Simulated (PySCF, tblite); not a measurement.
Isomers of C3H9F2NSi2, one GFN2-xTB conformer each. Single-point energies are computed at PBE0/pcSseg-1 (PySCF, gas phase, no added dispersion term), electronic only.

```tsv
SMILES	GFN2-xTB relative energy (kJ/mol)
C[C@@H]1N[Si@H]([SiH3])C1(F)F	308.8
C=C[Si@H](F)N[SiH2]CF	153.9
C=CC(F)(F)[SiH2][SiH2]N	388.6
C[C@H]1N[SiH2][SiH2]C1(F)F	267.0
F[SiH](F)/C=C/CN[SiH3]	0.0
```

Conformers: `[CH2:1]=[CH:2][Si@H:3]([F:4])[NH:5][SiH2:6][CH2:7][F:8]` with C1–C2–Si3–F4 -19°, C2–Si3–N5–Si6 153°, Si3–N5–Si6–C7 164°, N5–Si6–C7–F8 47°; `[CH2:1]=[CH:2][C:3]([F:4])([F:5])[SiH2:6][SiH2:7][NH2:8]` with C1–C2–C3–F4 -141°, C2–C3–Si6–Si7 -178°, C3–Si6–Si7–N8 -53°, Si6–Si7–N8–H -175° and 43°; `[CH3:1][C@H:2]1[NH:3][SiH2:4][SiH2:5][C:6]1([F:7])[F:8]` with C1–C2–N3–Si4 79°, C2–N3–Si4–Si5 22°, N3–Si4–Si5–C6 3°, Si4–Si5–C6–F7 -150°; `[F:1][SiH:2]([F:3])/[CH:4]=[CH:5]/[CH2:6][NH:7][SiH3:8]` with F1–Si2–C4–C5 128°, C4–C5–C6–N7 0°, C5–C6–N7–Si8 -86°.

**Question.** What does PBE0/pcSseg-1 give for the same structures?

**Answer.** 
```
                       SMILES  PBE0/pcSseg-1 E (Eh)  PBE0/pcSseg-1 (kJ/mol)  GFN2-xTB (kJ/mol)  point group
       F[SiH](F)/C=C/CN[SiH3]            -952.57098                     0.0                0.0           C1
        C=C[Si@H](F)N[SiH2]CF            -952.53829                    85.8              153.9           C1
   C[C@H]1N[SiH2][SiH2]C1(F)F            -952.46924                   267.1              267.0           C1
C[C@@H]1N[Si@H]([SiH3])C1(F)F            -952.44841                   321.8              308.8           C1
      C=CC(F)(F)[SiH2][SiH2]N            -952.44724                   324.9              388.6           C1
```

Both levels put the same isomer lowest; measured from each level's own lowest isomer, the values differ by up to 68.1 kJ/mol (C=C[Si@H](F)N[SiH2]CF: 153.9 against 85.8). As drawn, the lowest has an Si–F bond, which the highest lacks; the highest has two fluorines on one carbon and an Si–Si bond, which the lowest lacks. Neighbours about 10 kJ/mol apart or less (C[C@@H]1N[Si@H]([SiH3])C1(F)F and C=CC(F)(F)[SiH2][SiH2]N) can change places with a better method, another conformer or zero-point energy.

**Question.** Which frontier levels, dipoles and rotational constants go with these structures?

**Answer.** 
```
                       SMILES  HOMO (eV, PBE0/pcSseg-1)  LUMO (eV)  dipole (D)       A, B, C (MHz)
       F[SiH](F)/C=C/CN[SiH3]                     -7.23      -0.78        2.28  3001, 525.0, 482.9
        C=C[Si@H](F)N[SiH2]CF                     -7.65      -0.65        1.34  2752, 623.5, 541.3
   C[C@H]1N[SiH2][SiH2]C1(F)F                     -7.01      -0.29        2.54    1873, 1310, 1070
C[C@@H]1N[Si@H]([SiH3])C1(F)F                     -6.88      -0.91        2.66  1971, 989.4, 911.3
      C=CC(F)(F)[SiH2][SiH2]N                     -7.32      -0.84        0.76  2651, 814.3, 744.7
```

**Question.** What happens when harmonic zero-point energies from GFN2-xTB frequencies are added?

**Answer.** 
| SMILES | ZPE (kJ/mol) | electronic (kJ/mol) | with ZPE (kJ/mol) |
| --- | --- | --- | --- |
| F[SiH](F)/C=C/CN[SiH3] | 298.6 | 0.0 | 0.0 |
| C=C[Si@H](F)N[SiH2]CF | 299.2 | 85.8 | 86.4 |
| C[C@H]1N[SiH2][SiH2]C1(F)F | 300.9 | 267.1 | 269.5 |
| C[C@@H]1N[Si@H]([SiH3])C1(F)F | 297.6 | 321.8 | 320.8 |
| C=CC(F)(F)[SiH2][SiH2]N | 289.8 | 324.9 | 316.1 |

The zero-point energies span 11.1 kJ/mol. The lowest isomer stays, but the order above it changes.

Wall time of the runs with 17 atoms in the input: PBE0/pcSseg-1 NMR shielding in PySCF (5 runs), 25 to 60 s each. They ran on one thread of Arm Neoverse N1 or Arm Neoverse V2. The times give a sense of scale. The hosts were shared with other jobs, which can slow a run.
